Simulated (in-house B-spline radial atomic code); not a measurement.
Ionisation energies along the 13-electron series, configuration [Ne] 3s2 3p1, as differences of self-consistent energies. NIST's values go from ground level to ground level; the uncertainty of those that are theory runs from under 0.1 % in few-electron ions to several per cent in heavy many-electron ones. Computed with a B-spline radial code for spherical atoms: non-relativistic Hartree-Fock, average of the configuration, point nuclei.

This level leaves out relativity, spin-orbit splitting included, which matters for heavy ions.

| ion | configuration after | ionisation energy (eV) | IE/(q+1)² (eV) | -ε less Coulomb ΔSCF (eV) | tabulated value (eV) | tabulated kind | computed minus tabulated (eV) |
| --- | --- | --- | --- | --- | --- | --- | --- |
| Ac76+ | [Ne] 3s2 | 9515.9 | 1.605 | 0.34284 | 10660 | tabulated theory | -1144 |
| Th77+ | [Ne] 3s2 | ? | ? | ? | ? | tabulated theory | ? |
| Pa78+ | [Ne] 3s2 | 10002.3 | 1.6027 | 0.34337 | 11290 | tabulated theory | -1288 |
| U79+ | [Ne] 3s2 | 10250.0 | 1.6016 | 0.34363 | 11600 | tabulated theory | -1350 |
| Np80+ | [Ne] 3s2 | 10500.7 | 1.6005 | 0.34388 | 11930 | tabulated theory | -1429 |
| Pu81+ | [Ne] 3s2 | ? | ? | ? | ? | tabulated theory | ? |
| Am82+ | [Ne] 3s2 | 11011.3 | 1.5984 | 0.34436 | 12600 | tabulated theory | -1589 |
| Cm83+ | [Ne] 3s2 | ? | ? | ? | ? | tabulated theory | ? |
| Bk84+ | [Ne] 3s2 | 11533.9 | 1.5964 | 0.34483 | 13300 | tabulated theory | -1766 |
| Cf85+ | [Ne] 3s2 | 11799.7 | 1.5954 | 0.34506 | 13660 | tabulated theory | -1860 |
| Es86+ | [Ne] 3s2 | 12068.6 | 1.5945 | 0.34528 | 14030 | tabulated theory | -1961 |
| Fm87+ | [Ne] 3s2 | 12340.5 | 1.5936 | 0.34549 | 14400 | tabulated theory | -2059 |

Question: Fill in the row of Th77+.

Answer: ionisation energy (eV): 9757.6; IE/(q+1)² (eV): 1.6038; -ε less Coulomb ΔSCF (eV): 0.34311; tabulated value (eV): 10970; computed minus tabulated (eV): -1212.

Question: Fill in the row of Pu81+.

Answer: ionisation energy (eV): 10754.5; IE/(q+1)² (eV): 1.5994; -ε less Coulomb ΔSCF (eV): 0.34412; tabulated value (eV): 12260; computed minus tabulated (eV): -1506.

Question: Fill in the row of Cm83+.

Answer: ionisation energy (eV): 11271.1; IE/(q+1)² (eV): 1.5974; -ε less Coulomb ΔSCF (eV): 0.3446; tabulated value (eV): 12950; computed minus tabulated (eV): -1679.

Cost: 24 timed runs behind this took 0.02 to 0.13 s of wall time each (median 0.04 s), on one thread (processor not recorded).
